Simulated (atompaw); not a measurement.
## PBEsol PAW (atompaw) dataset for Lr (Z = 103), scalar-relativistic all-electron reference.

lawrencium (Lr), PAW, made with atompaw 4.2.0.5 (PBEsol, scalar-relativistic). Core [Xe] 4f14 5d10, reference 5f14 6s2 6p6 6d0 7s2 7p1. Waves: 6s (bound): rc 1.95 bohr; 7s (bound): rc 3.00 bohr; 6p (bound): rc 1.75 bohr; 7p (bound): rc 3.00 bohr; 6d (bound, empty): rc 3.00 bohr; 6d channel at 3.05 Ry: rc 3.00 bohr; 5f (bound): rc 1.20 bohr; 5f channel at -0.4 Ry: rc 1.20 bohr. Local part: bessel scheme, radius 2.35 bohr. Core correction: smooth core density matched at 2.55 bohr. Augmentation charge: sinc compensation charge, radius 2.75 bohr; PAW radius 3.00 bohr; waves and projectors: custom polynom vanderbiltortho.

Does the generator finish with these settings?

Yes, a potential is produced.

Estimate the cutoffs (Ry, on a coarse ladder) from which the occupation-weighted sum of valence levels, in a spherical-Bessel basis at the reference potential, stays within 10 and 1 mRy of its value at 400 Ry.

160 Ry and 300 Ry.

What does a ghost test show?

No extra level below or beside the all-electron valence levels (s, p, d, f tested).

Is the overlap operator S = 1 + Σ q|β⟩⟨β| positive definite (Bessel basis up to 400 Ry)?

Yes: its lowest eigenvalue is 0.42 (s channel).

Which valence shell sets the plane-wave cutoff?

5f: its level needs 160 Ry to come within 1 mRy, against 21 Ry for 6s.

Time and hardware: the atompaw run behind this needed 10 s of wall time on one thread (processor not recorded).
